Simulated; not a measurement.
Correlation energies from several functionals, in hartree. Species: Tl3+ [Xe] 4f14 5d10; Ba [Xe] 6s2. Method: non-relativistic Kohn-Sham, PBE, spin-polarised, spherical densities, point nucleus; computed with a radial shooting solver on a logarithmic mesh with Libxc functionals. Every spin shell is full or empty, so the densities are truly spherical. Functionals are evaluated on that one density, not self-consistently.

functional     Tl3+       Ba
PW92        -8.3075  -5.3562
VWN5        -8.3415  -5.3786
Wigner      -4.2510  -2.9696
Chachiyo    -8.2187  -5.2879
PBEsol      -5.4704  -3.4026
LYP         -4.3066  -2.8321
P86         -5.4887  -3.4225
PW91        -5.2509  -3.2492
AM05        -7.8356  -4.9953
OP (B88)    -4.2396  -2.7457
revTPSS     -4.9296  -3.0496
SCAN        -4.9034  -3.0165
r2SCAN      -4.9172  -3.0357
B95         -6.0845  -3.6881
Tao-Mo      -4.7870  -2.9105

Run times: of two timed runs behind this, the shorter needed 0.24 s of wall time and the longer 0.25 s, on one thread (processor not recorded).
